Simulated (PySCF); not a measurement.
Isomers of C2H12Ge2Si.

All values: PBE0/pcSseg-1 (PySCF) at PBE0-D3(BJ)/def2-SVP geometries, gas phase, one conformer each. The calculation is non-relativistic, for germanium too.

(1) Rank by the lowest IAO charge on any atom, highest value first.
A. `[CH3:1][Ge@@H:2]([GeH3:3])[CH2:4][SiH3:5]` with C1–Ge2–C4–Si5 -58°
B. `[CH3:1][CH2:2][GeH2:3][GeH2:4][SiH3:5]` with C1–C2–Ge3–Ge4 57°, C2–Ge3–Ge4–Si5 43°
C. `[CH3:1][CH2:2][SiH2:3][GeH2:4][GeH3:5]` with C1–C2–Si3–Ge4 60°, C2–Si3–Ge4–Ge5 41°

(2) Rank by the highest IAO charge on any atom, highest value first.
A. `[CH3:1][Ge@@H:2]([GeH3:3])[CH2:4][SiH3:5]` with C1–Ge2–C4–Si5 -58°
B. `[SiH3:1][CH2:2][GeH2:3][CH2:4][GeH3:5]` with Si1–C2–Ge3–C4 58°, C2–Ge3–C4–Ge5 56°
C. `[CH3:1][CH2:2][GeH2:3][GeH2:4][SiH3:5]` with C1–C2–Ge3–Ge4 57°, C2–Ge3–Ge4–Si5 43°
D. `[CH3:1][CH2:2][SiH2:3][GeH2:4][GeH3:5]` with C1–C2–Si3–Ge4 60°, C2–Si3–Ge4–Ge5 41°

## Answers

(1) B (-0.479 e), C (-0.518 e), A (-0.783 e).

(2) B (+0.642 e), A (+0.590 e), D (+0.484 e), C (+0.377 e).

All values together:

```tsv
SMILES	μ (D)	HOMO (eV)	LUMO (eV)	lowest IAO charge (e)	highest IAO charge (e)	lowest Hirshfeld charge (e)	highest Hirshfeld charge (e)
[CH3][Ge@@H]([GeH3])[CH2][SiH3]	0.99	-7.84	0.36	-0.783 (C)	+0.590 (Si)	-0.242 (C)	+0.298 (Si)
C[CH2][GeH2][GeH2][SiH3]	0.86	-7.71	0.02	-0.479 (C)	+0.377 (Ge)	-0.142 (C)	+0.241 (Ge)
[SiH3][CH2][GeH2][CH2][GeH3]	0.40	-8.49	0.50	-0.792 (C)	+0.642 (Ge)	-0.241 (C)	+0.336 (Ge)
CC[SiH2][GeH2][GeH3]	0.97	-7.73	-0.05	-0.518 (C)	+0.484 (Si)	-0.152 (C)	+0.244 (Si)
```

Conformers: `[CH3:1][Ge@@H:2]([GeH3:3])[CH2:4][SiH3:5]` with C1–Ge2–C4–Si5 -58°; `[CH3:1][CH2:2][GeH2:3][GeH2:4][SiH3:5]` with C1–C2–Ge3–Ge4 57°, C2–Ge3–Ge4–Si5 43°; `[SiH3:1][CH2:2][GeH2:3][CH2:4][GeH3:5]` with Si1–C2–Ge3–C4 58°, C2–Ge3–C4–Ge5 56°; `[CH3:1][CH2:2][SiH2:3][GeH2:4][GeH3:5]` with C1–C2–Si3–Ge4 60°, C2–Si3–Ge4–Ge5 41°.

Cost: 4 timed runs behind this (PBE0/pcSseg-1 NMR shielding; inputs of 17 atoms) took 29 to 37 s of wall time each, on one thread of Intel Xeon 6975P-C (where recorded). Some hosts were shared with other jobs, which can slow a run.
